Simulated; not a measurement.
Reactions of C$_{2}$H$_{8}$BN, SMILES `CBNC`.

Program: an electronic-structure code. Geometries: PBE0-D4/def2-TZVP. ΔE: electronic, gas phase. CCSD(T)/CBS adds triple-zeta CCSD(T) − MP2 to the extrapolated MP2 energy (def2 sets, frozen cores). This one scheme is used for every species. def2 core potentials past Kr. For In outer-core shells are correlated without core-valence functions, which leaves a few kJ/mol of doubt a bond. One conformer a species, not always the lowest.

Problem. Order these by ΔE at CCSD(T)/CBS, lowest first. (Best estimate.)
A. `CBNC` + `[NH2][In]([OH])[SH]` → `C[O][In]([NH2])[SH]` + `CBN`
B. `CBNC` + `N[Si](O)(F)F` → `CO[Si](N)(F)F` + `BNC`
C. `CBNC` + `C=C[SiH3]` → `C=C([SiH3])BC` + CH₃NH₂
D. `CBNC` + HCl → `CBCl` + CH₃NH₂
E. `CBNC` + `OCO` → `CBOCO` + CH₃NH₂
F. `CBNC` + `FCN[SiH3]` → `CN([SiH3])CF` + `BNC`

Solution. E (+9.1 kJ/mol), A (+29.7 kJ/mol), D (+49.5 kJ/mol), F (+72.3 kJ/mol), B (+100.0 kJ/mol), C (+125.1 kJ/mol).

Largest T1 diagnostic: 0.015, for `[NH2][In]([OH])[SH]`.

Wall-clock times of runs on species here: PBE0-D4/def2-TZVP vibrational analysis (13 runs), 1.5 s to 6.7 min each. They ran on 2 to 4 threads of various AMD EPYC and Arm Neoverse processors (where recorded). Some shared hosts; development build.
